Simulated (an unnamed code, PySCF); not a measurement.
Species: BiBr, charge 0, multiplicity 3. SMILES: [Br][Bi]
Geometry from a B3LYP-D3(BJ)/def2-TZVP (unnamed code) optimisation:
```
Bi
Br 1 2.6092
```
Charge 0, spin multiplicity 3.

Dipole moments at this geometry, in debye (magnitudes).

```csv
level,program,dipole (D)
HF/def2-TZVPD,PySCF,3.51
revPBE/def2-TZVPD,unnamed code,2.60
BP86/def2-TZVPD,PySCF,(withheld)
B3LYP/def2-TZVPD,unnamed code,2.79
TPSSh/def2-TZVPD,PySCF,2.80
M06-2X/def2-TZVPD,PySCF,3.38
CAM-B3LYP/def2-TZVPD,PySCF,3.06
wB97X-V/def2-TZVPD,unnamed code,3.17
CCSD(T)/def2-SVPD,unnamed code,(withheld)
```

### Question
Complete the blanks.

### Answer

- BP86/def2-TZVPD, dipole (D): 2.52
- CCSD(T)/def2-SVPD, dipole (D): 3.03
